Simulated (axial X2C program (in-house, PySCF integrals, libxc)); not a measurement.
Values are calculated unless marked as measured or tabulated.
## RgS: input and output of an EOM-EA-CCSD run

Program: an axial X2C code built on PySCF integrals.

Input and command:
```json
{"zs": [111, 16], "q": 0, "bas": ["dyall-acv3z", "dyall-av3z"], "r0": 2.1, "eom": "ea", "thr": -2.0, "nmax": 92, "grid": [1, 0.96, 1.045, 0.92, 1.09, 1.15]}
```
```bash
python soeom_b.py task.json out
```

Keys: zs atomic numbers; q charge; bas basis sets; r0 starting distance in Å; eom kind of EOM run; thr threshold in hartree for freezing inner shells (an s shell follows its p shell); nmax most natural virtual spinors; grid distances as factors.

Output at R = 2.124 Å (near the PBE0 minimum at charge 0 of the determinant lowest at the starting distance; the state shown can have its own minimum elsewhere), reference RgS⁺:

```
two-component X2C + atomic mean field  HF
basis functions 285  fitting functions 1300  grid points 5078
iter        total energy     max residual
   1     -46485.301094316     2.86e+00
   2     -46485.356612433     1.39e-02
   3     -46485.358688998     2.67e-03
   4     -46485.359512318     1.94e-03
   5     -46485.359844992     2.10e-03
   6     -46485.360212924     1.38e-03
   7     -46485.360622675     9.45e-04
   8     -46485.360836950     3.36e-04
   9     -46485.360864933     2.45e-04
  10     -46485.360870161     6.01e-05
  11     -46485.360871147     2.05e-05
  12     -46485.360871217     6.46e-06
  13     -46485.360871225     3.66e-06
  14     -46485.360871226     1.63e-06
converged
one-electron -63299.62594762  Coulomb 17150.03410907  exact exchange -717.82989765  xc functional 0.00000000  nuclear repulsion 442.47585998  atomic mean-field constant -60.41499500
correlated 16  virtual 332  natural virtual 92  E(MP2) -0.561637628  MP2 remainder -0.095225061
iter   CCSD correlation   residual
   1     -0.425308900   2.46e-01
   2     -0.446310390   1.22e-01
   3     -0.453772981   5.20e-02
   4     -0.454546645   2.57e-02
   5     -0.455083459   1.37e-02
   6     -0.455138666   6.00e-03
   7     -0.455138350   3.11e-03
   8     -0.455173018   1.73e-03
   9     -0.455152410   1.07e-03
  10     -0.455163482   6.67e-04
  11     -0.455154406   3.99e-04
  12     -0.455159644   2.21e-04
  13     -0.455158828   1.15e-04
  14     -0.455159982   6.27e-05
  15     -0.455160085   3.67e-05
  16     -0.455159762   2.26e-05
  17     -0.455159526   1.30e-05
  18     -0.455159394   7.98e-06
  19     -0.455159213   5.35e-06
  20     -0.455159257   3.08e-06
  21     -0.455159200   2.06e-06
  22     -0.455159221   1.37e-06
  23     -0.455159207   9.12e-07
(T) -0.022855916  T1 0.0499  D1 0.1056  max T2 0.125
EOM-EA-CCSD roots
2*Omega      energy/Eh   energy/eV  one-particle weight
    1      -0.29110858     -7.9215      0.942
    1      -0.17664891     -4.8069      0.088
    1      -0.16174474     -4.4013      0.785
    1      -0.13889839     -3.7796      0.027
    1      -0.10046437     -2.7338      0.950
    3      -0.32743144     -8.9099      0.938
    3      -0.15344052     -4.1753      0.014
    3      -0.12256524     -3.3352      0.085
    3      -0.11956731     -3.2536      0.854
    5      -0.12248878     -3.3331      0.000
    5      -0.08713603     -2.3711      0.000
    7      -0.10206735     -2.7774      0.000
```
T1 in the output is the amplitude norm over the root of the electron number; divide by √2 for the Lee–Taylor value.

Reference electrons by ω block (each with its −ω partner): 1/2: 35, 3/2: 18, 5/2: 8, 7/2: 2. Root energies count from the CCSD energy of the reference. The reference has large amplitudes (orbital relaxation or multireference character). Roots of positive energy are unbound. The reference need not be the lowest state of its species. All roots sought are printed; those with a small one-particle weight need a further excitation, are placed far too high, and may in truth lie low or lowest. Inner shells are frozen, and levels at this size can be off by some tenths of an eV.

The run behind this (2 atoms in its input) needed 50 s on one thread of Arm Neoverse N1. The host was shared, so the time is rough.
